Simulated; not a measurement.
All-electron atom: Ra3+ in [Xe] 4f14 5d10 6s1.75 6p5 6d0.25 (fractional occupations, a model configuration).

Method: Dirac Kohn-Sham, PBE, spin-unpolarised, spherical densities, point nucleus; open shells fill j = l - 1/2 first; computed with a radial shooting solver on a logarithmic mesh with Libxc functionals.

Energy parts (hartree):
| part | energy |
|---|---|
| total | -25048.1750 |
| kinetic | 30048.8015 |
| electron-nucleus | -64027.0636 |
| Hartree | 9371.0330 |
| exchange-correlation | -440.9459 |

Orbitals (lengths in bohr, moments of r in powers of bohr; <r^-3> diverges for s and p1/2):
orbital  occ.  eigenvalue (hartree)  <r^-3>
1s1/2       2             -3823.729       -
2s1/2       2             -702.7195       -
2p1/2       2             -676.4894       -
2p3/2       4             -563.4227   30080
3s1/2       2             -174.9743       -
3p1/2       2             -163.1063       -
3p3/2       4             -137.3674    7319
3d3/2       4             -118.3361    1296
3d5/2       6             -113.0017    1022
4s1/2       2             -43.62471       -
4p1/2       2             -38.36019       -
4p3/2       4             -31.80758    1879
4d3/2       4             -23.35378   308.2
4d5/2       6             -22.13726   237.0
4f5/2       6             -11.07279   56.30
4f7/2       8             -10.77030   52.97
5s1/2       2              -9.80050       -
5p1/2       2              -7.84523       -
5p3/2       4              -6.40689   409.9
5d3/2       4              -3.57426   52.92
5d5/2       6              -3.36924   40.09
6s1/2    1.75              -2.15741       -
6p1/2       2              -1.62033       -
6p3/2       3              -1.38872   65.14
6d3/2    0.25              -0.76216   5.752
6d5/2       0              -0.73988   4.402

The highest occupied level is 6d3/2 at -20.739 eV. The density falls to 0.001 e/bohr^3 at r = 3.81 bohr.

Run time: the calculation behind this took 0.22 s of wall time on one thread (processor not recorded).
